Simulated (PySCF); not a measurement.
Computed properties of GaBr3, SMILES [Br][Ga]([Br])[Br]

GaBr3, SMILES [Br][Ga]([Br])[Br]. Coordinates come from a PBE0-D3(BJ)/def2-SVP optimisation. The isomer is the one that the SMILES or the coordinates give; other isomers of the formula were not compared. One conformer was computed; it need not be the lowest. All values are computed for the isolated molecule unless a solvent is named; none is compared with measurement here.

**Structure.** The optimised structure has D3h symmetry. All 6 harmonic modes at PBE0-D3(BJ)/def2-SVP (PySCF) are real, so it is a minimum. With heavy atoms numbered as in [Ga:1]([Br:2])([Br:3])[Br:4], the three bonds Ga1–Br2, Ga1–Br3 and Ga1–Br4 are equal by symmetry, at 2.264 Å.

**Vibrations.** The strongest infrared lines (harmonic, unscaled, degenerate partners summed) lie at 357 cm⁻¹ (132 km/mol, Ga 64 %, Br 36 %), 111 cm⁻¹ (6 km/mol, Ga 77 %, Br 23 %), 82 cm⁻¹ (5 km/mol, Br 86 %, Ga 14 %). The softest mode is at 82 cm⁻¹ and the zero-point energy is 1.7 kcal/mol.

**Electronic structure.** r2SCAN/def2-TZVP (PySCF) places the frontier levels at -7.76 and -2.91 eV, a gap of 4.85 eV, and gives a dipole moment of 0.00 D and a mean polarisability of 86.8 bohr³.

**Excitations.** TDA-B3LYP/def2-SVPD (PySCF) has S1 at 4.77 eV (260 nm, f = 0.000, dark); the most intense of the 10 singlets computed lies at 5.23 eV (f = 0.08). Strengths of degenerate partners are summed. T1 (TDA) is at 4.44 eV, 0.33 eV under S1. No vertical singlet excitation falls in the visible range (under 3.1 eV).
